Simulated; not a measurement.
**Nudged elastic band run: CH$_{5}$As**

The input (input.yaml):

```yaml
crystal:
  periodic: [false, false, false]
  atoms:
    - { symbol: C, position_ang: [-0.062207, -0.758128, -0.257072] }
    - { symbol: As, position_ang: [0.729377, 0.818608, 0.671555] }
    - { symbol: H, position_ang: [-0.250469, -1.544124, 0.486454] }
    - { symbol: H, position_ang: [0.66722, -1.138388, -0.984631] }
    - { symbol: H, position_ang: [-0.998262, -0.516718, -0.774578] }
    - { symbol: H, position_ang: [-0.57945, 1.28474, 1.315012] }
    - { symbol: H, position_ang: [0.554991, 1.78601, -0.50234] }
basis:
  gaussian: { orbitals: def2-SVPD }
hamiltonian:
  xc: b3lyp
  dispersion: d4
neb:
  order_check: false
  images: 5
  f_tol: 0.2
  max_iterations: 60
  final_atoms:
    - { symbol: C, position_ang: [-0.19036693, -0.72605258, -0.28177238] }
    - { symbol: As, position_ang: [-0.43396452, 1.10339578, 0.47340634] }
    - { symbol: H, position_ang: [-0.54016613, -1.45538874, 0.46138273] }
    - { symbol: H, position_ang: [0.854738, -0.9419658, -0.53426515] }
    - { symbol: H, position_ang: [-0.81122184, -0.82453836, -1.18255203] }
    - { symbol: H, position_ang: [0.67043765, 0.97442502, 1.52525876] }
    - { symbol: H, position_ang: [0.51174376, 1.80212468, -0.50705827] }
  initial_path:
    images:
      - { positions_ang: [[-0.062207, -0.758128, -0.257072], [0.729377, 0.818608, 0.671555], [-0.250469, -1.544124, 0.486454], [0.66722, -1.138388, -0.984631], [-0.998262, -0.516718, -0.774578], [-0.57945, 1.28474, 1.315012], [0.554991, 1.78601, -0.50234]] }
      - { positions_ang: [[-0.07160153, -0.7390038, -0.25432251], [0.56559476, 0.91903036, 0.59570254], [-0.25463358, -1.49538968, 0.5090841], [0.69374784, -1.07817134, -0.97143314], [-1.03053537, -0.56344987, -0.80046948], [-0.56277898, 1.16239318, 1.47451011], [0.72140686, 1.72659115, -0.59867164]] }
      - { positions_ang: [[-0.08099606, -0.71987961, -0.25157302], [0.40181252, 1.01945271, 0.51985009], [-0.25879816, -1.44665536, 0.5317142], [0.72027568, -1.01795468, -0.95823528], [-1.06280873, -0.61018174, -0.82636095], [-0.54610796, 1.04004637, 1.63400823], [0.88782272, 1.66717231, -0.69500327]] }
      - { positions_ang: [[-0.09039059, -0.70075541, -0.24882352], [0.23803028, 1.11987507, 0.44399763], [-0.26296275, -1.39792104, 0.55434431], [0.74680351, -0.95773802, -0.94503742], [-1.0950821, -0.65691361, -0.85225243], [-0.52943694, 0.91769955, 1.79350634], [1.05423858, 1.60775346, -0.79133491]] }
      - { positions_ang: [[-0.12371604, -0.7091878, -0.25980647], [0.01403202, 1.11438197, 0.45380053], [-0.35536387, -1.41707694, 0.52335711], [0.78278168, -0.95248061, -0.80811333], [-1.00046201, -0.71278853, -0.9623523], [-0.12947875, 0.93660804, 1.70409048], [0.87340698, 1.67254387, -0.69657603]] }
      - { positions_ang: [[-0.15704148, -0.71762019, -0.27078943], [-0.20996625, 1.10888888, 0.46360343], [-0.447765, -1.43623284, 0.49236992], [0.81875984, -0.94722321, -0.67118924], [-0.90584193, -0.76866345, -1.07245216], [0.27047945, 0.95551653, 1.61467462], [0.69257537, 1.73733428, -0.60181715]] }
      - { positions_ang: [[-0.19036693, -0.72605258, -0.28177238], [-0.43396452, 1.10339578, 0.47340634], [-0.54016613, -1.45538874, 0.46138273], [0.854738, -0.9419658, -0.53426515], [-0.81122184, -0.82453836, -1.18255203], [0.67043765, 0.97442502, 1.52525876], [0.51174376, 1.80212468, -0.50705827]] }
```

Command:

```bash
$ dft run input.yaml --threads 2 --pin off --max-ram 3072MiB --backend cpu --events-out ev --progress --plain --runs-dir out
```

Output, in part (warnings, iteration lines, the closing report on the highest movable image, with atoms numbered from 0):

```
NEB end point (image 0): max|allowed force component| = 6.846e-3 eV/Å (the criterion of neb.relax_end_points is 4.000e-2)
NEB end point (image 6): max|allowed force component| = 1.427e-2 eV/Å (the criterion of neb.relax_end_points is 4.000e-2)
NEB iter   1: max|band force component| = 9.482e0 eV/Å  barrier→ = 3.1954 eV  barrier← = 3.1946 eV  Δτ_max = 0.2000 Å  (166 SCF iters)
NEB iter   2: max|band force component| = 3.552e0 eV/Å  barrier→ = 2.2823 eV  barrier← = 2.2814 eV  Δτ_max = 0.2000 Å  (139 SCF iters)
NEB iter   3: max|band force component| = 1.039e0 eV/Å  barrier→ = 1.6789 eV  barrier← = 1.6780 eV  Δτ_max = 0.2000 Å  (135 SCF iters)
NEB iter   4: max|band force component| = 1.673e0 eV/Å  barrier→ = 1.7727 eV  barrier← = 1.7719 eV  Δτ_max = 0.0474 Å  (134 SCF iters)
NEB iter   5: max|band force component| = 8.652e-1 eV/Å  barrier→ = 1.8014 eV  barrier← = 1.8006 eV  Δτ_max = 0.0455 Å  (127 SCF iters)
NEB iter   6: max|band force component| = 1.014e0 eV/Å  barrier→ = 1.8123 eV  barrier← = 1.8115 eV  CI = image 2  Δτ_max = 0.0955 Å  (127 SCF iters)
NEB iter   7: max|band force component| = 3.420e-1 eV/Å  barrier→ = 1.8556 eV  barrier← = 1.8547 eV  CI = image 2  Δτ_max = 0.0252 Å  (129 SCF iters)
NEB iter   8: max|band force component| = 9.237e-2 eV/Å  barrier→ = 1.8593 eV  barrier← = 1.8585 eV  CI = image 2  Δτ_max = 0.0000 Å  (237 SCF iters)
Total energy: -61951.03181179 eV, -2276.6584271657 hartree
Atom 0 at    -0.160902    -0.818152    -0.341888 Å, force    -0.050527    -0.032853    -0.032874 eV/Å
Atom 1 at     0.184851     0.963216     0.367186 Å, force    -0.023343    -0.050518    -0.018063 eV/Å
Atom 2 at    -0.259265    -1.498177     0.514289 Å, force     0.011311     0.013322    -0.004044 eV/Å
Atom 3 at     0.710873    -1.135050    -0.929208 Å, force    -0.031206     0.013083     0.011277 eV/Å
Atom 4 at    -1.071635    -0.865120    -0.956131 Å, force     0.092745     0.043122     0.045442 eV/Å
Atom 5 at    -0.295462     1.330920     1.715759 Å, force     0.009077     0.012293    -0.010495 eV/Å
Atom 6 at     0.952740     1.954363    -0.415607 Å, force    -0.008057     0.001550     0.008758 eV/Å
Dipole moment:    -0.028172    -0.198493    -0.071573 e Å
```

It converged. The threshold of 0.2 eV/Å is loose, so the images may lie well off the minimum-energy path. Neighbouring images differ by up to 1.4 eV, so the band resolves the path poorly. Another band between the same ends (5 images) ends at a top of the same energy, where a vibrational analysis finds 2 clearly imaginary modes.

Final band (atoms are numbered from 1 in the order of the input):

```tsv
image	path coordinate (Å)	energy (kJ/mol)	height of As2 over the plane of its neighbours (Å)
0	0.00	0.0	-0.88
1	0.56	43.4	-0.59
2	1.11	179.4	0.01
3	1.63	51.9	0.58
4	2.14	5.1	0.88
5	2.65	2.3	0.88
6	3.17	0.1	0.88
```

The run took 80 s on 2 threads of Arm Neoverse V1 (shared host), peak memory 0.2 GiB.
